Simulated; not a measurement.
Fl, 114 electrons, occupied as [Rn] 5f14 6d10 7s2 7p2 (a chosen configuration; the ground configuration is not known). Calculated with a radial shooting solver on a logarithmic mesh with Libxc functionals: scalar-relativistic Kohn-Sham, XLYP, spin-polarised, spherical densities, point nucleus; open shells are filled with parallel spins first (spin-orbit coupling, left out, can overturn this in heavy ions).

Normalised radial functions P(r) = r R(r), r in bohr:

r            6d up    7p up
0.0005166   0.0000   0.0007
0.0007172   0.0000   0.0011
0.0009955   0.0000   0.0018
0.001371    0.0001   0.0029
0.001903    0.0002   0.0046
0.002621    0.0004   0.0074
0.003638    0.0009   0.0117
0.005051    0.0021   0.0183
0.006956    0.0047   0.0274
0.009656    0.0104   0.0396
0.0134      0.0225   0.0532
0.01846     0.0452   0.0632
0.02562     0.0863   0.0607
0.03557     0.1481   0.0336
0.04899     0.2140  -0.0193
0.068       0.2378  -0.0756
0.09365     0.1430  -0.0760
0.13       -0.0969   0.0150
0.1805     -0.3112   0.1130
0.2485     -0.2037   0.0576
0.345       0.2363  -0.1217
0.4789      0.4675  -0.1290
0.6595      0.0689   0.1103
0.9156     -0.6132   0.2554
1.271      -0.9243   0.0485
1.75       -0.7541  -0.3140
2.43       -0.4088  -0.5559
3.346      -0.1563  -0.5617
4.645      -0.0377  -0.3953
6.448      -0.0051  -0.1937
8.88       -0.0003  -0.0660
12.33      0.0000  -0.0125

6d up: eigenvalue -16.863 eV, 3 radial nodes at r = 0.116, 0.293, 0.682 bohr, <r> = 1.55 bohr, 90 % of the charge inside 2.32 bohr. 7p up: eigenvalue -3.445 eV, 5 radial nodes at r = 0.0442, 0.125, 0.277, 0.579, 1.33 bohr, <r> = 3.59 bohr, 90 % of the charge inside 5.46 bohr.

The run behind this needed 0.44 s (wall time) on one thread (processor not recorded).
